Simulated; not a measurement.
Results of a calculation; reference values are marked as such.
The rutherfordium ion Rf3+, configuration [Rn] 5f14 6d1 (not the ground configuration). Code: a radial shooting solver on a logarithmic mesh with Libxc functionals. Model: Dirac Kohn-Sham, PBE, spin-unpolarised, spherical densities, finite nucleus; open shells are shared between the two j in proportion to 2j + 1; Fermi nuclear charge, rms radius 5.95 fm (estimated from 0.836 A^(1/3) + 0.57 fm).

X-ray form factor f0, the Fourier transform of the density (f0(0) = 101):

sin(theta)/lambda (1/angstrom),f0 (electrons)
0.05,100.116
0.1,97.617
0.15,93.894
0.2,89.418
0.25,84.613
0.3,79.798
0.4,70.873
0.5,63.335
0.6,57.141
0.8,47.758
1,41.006
1.25,34.714
1.5,29.716
2,21.918

The calculation behind this took 0.22 s of wall time on one thread (processor not recorded).
